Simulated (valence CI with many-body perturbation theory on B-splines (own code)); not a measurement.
Values are calculated unless marked as measured or tabulated.
## Sensitivity of CI+MBPT for Mt¹⁰⁴⁺

Method: valence CI with perturbative core correlation (CI+MBPT): three valence electrons over a frozen Dirac-Fock core [He], a basis of 6 s, 6 p, 5 d, 3 f, 1 g functions for each j, with the one-electron correlation potential Σ1 (screened to all orders), the two-electron term Σ2, the three-electron term Σ3, Breit, model QED; selected single and double excitations, second order for the rest, scaled by the run's own slope (own B-spline code, finite nucleus).

No measured spectrum was set against this ion. As an estimate, large intervals hold to a few tenths of a per cent, small ones and those within an open d or f shell to about a per cent.

The reference run has the lowest level (2s^2 2p1/2) J=1/2 and an ionisation energy of 49351.3 eV. Its largest variational space holds 3064 state functions.

Levels are named by their leading jj configuration (3d3/2^4 stands for four electrons in 3d with j = 3/2), which in mixed levels can hold well under half, so a name can repeat and another be missing. Letters in brackets count levels of one name in rising energy.

Changed runs:
A. correlating orbitals by l 3 3 3 2 1 → 4 4 3 0 0; logarithmic knot step 0.27 → 0.2
B. cutoff of virtual states (hartree) 23762 → 38160
C. factor on the speed of light 1 → 10; QED terms on → off
D. logarithmic knot step 0.27 → 1.1 (bad on purpose)

Excitation energies of the reference run in × 10³ cm⁻¹, and shifts in cm⁻¹:

```
                     Level  Reference      A       B           C      D
        (2s 2p1/2^2) J=1/2     4145.0   -119    +341    -2427252  -5834
        (2s^2 2p3/2) J=3/2      79283   -352    +485   -78815566  +4825
(2s 2p1/2 2p3/2) J=3/2 [a]      82009  -1134    +752   -80077118  -1066
    (2s 2p1/2 2p3/2) J=5/2      82305   -454    +785   -80146063   -957
(2s 2p1/2 2p3/2) J=3/2 [b]      83473   +724    +781   -80284900   -952
    (2s 2p1/2 2p3/2) J=1/2      83517   +5.7    +794   -79799917   -936
     (2p1/2^2 2p3/2) J=3/2      87642    -28    +955              -6831
        (2s 2p3/2^2) J=5/2     161537   -971   +1208  -158265410  +3925
        (2s 2p3/2^2) J=1/2     163125   +313   +1217  -158905077  +3971
        (2s 2p3/2^2) J=3/2     163145   +598   +1221  -158876669  +3982
     (2p1/2 2p3/2^2) J=3/2     166130   -710   +1359  -160059523  -2181
     (2p1/2 2p3/2^2) J=5/2     166230   +282   +1359  -160031732  -2150
    Ionisation energy (eV)    49351.3   -0.2  +0.067    -11119.0   +0.5
```

A blank means that the level has no clear partner in that run.

Run times: 5 timed runs behind this took 2.9 to 6.9 s of wall time each (median 3.5 s), on one thread of Arm Neoverse V2. The hosts were shared with other jobs, which can slow a run.
